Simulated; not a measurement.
Q: The table gives one normalised radial function P(r) = r R(r) (large component) of Am2+ in [Hg] 5f7 6p5.75 7p0.25 (r in bohr). All-electron calculation, Dirac Kohn-Sham, BLYP, spin-unpolarised, spherical densities, finite nucleus; open shells fill j = l - 1/2 first; Fermi nuclear charge, rms radius 5.9048 fm. Program: a radial shooting solver on a logarithmic mesh with Libxc functionals.

| r | P |
|---|---|
| 0.003083 | 0.0000 |
| 0.004246 | 0.0000 |
| 0.005847 | 0.0000 |
| 0.008052 | 0.0001 |
| 0.01109 | 0.0003 |
| 0.01527 | 0.0008 |
| 0.02103 | 0.0023 |
| 0.02896 | 0.0065 |
| 0.03988 | 0.0177 |
| 0.05493 | 0.0447 |
| 0.07564 | 0.1024 |
| 0.105 | 0.2091 |
| 0.1446 | 0.3513 |
| 0.1991 | 0.4623 |
| 0.2742 | 0.4125 |
| 0.3777 | 0.1049 |
| 0.5201 | -0.3853 |
| 0.7162 | -0.8051 |
| 0.9863 | -0.9318 |
| 1.358 | -0.7827 |
| 1.871 | -0.5218 |
| 2.576 | -0.2837 |
| 3.547 | -0.1224 |
| 4.885 | -0.0376 |
| 6.728 | -0.0070 |
| 9.265 | -0.0006 |
| 12.76 | 0.0000 |

Which n and l does it have? It may be an empty orbital.

A: n = 5, l = 3: the number of nodes gives n - l - 1 = 1, the rise at small r points to l (for j = l - 1/2 the large component starts outside the nucleus as r^gamma with gamma = sqrt(l^2 - (Z/c)^2) = 2.92 and the r^(l+1) term takes over further out; the orbital of l - 1 with the same j starts with the same power, but with a larger coefficient, and does not steepen), and the extent must fit the shell. The curve is that of 5f5/2; the two j differ most near the nucleus, where j = l - 1/2 has the larger amplitude, and in heavy atoms j = l - 1/2 is also the more compact. 5f5/2: eigenvalue -17.231 eV, 1 radial node at r = 0.407 bohr, <r> = 1.31 bohr, 90 % of the charge inside 2.13 bohr.

Cost: the calculation behind this took 0.24 s of wall time on one thread (processor not recorded).
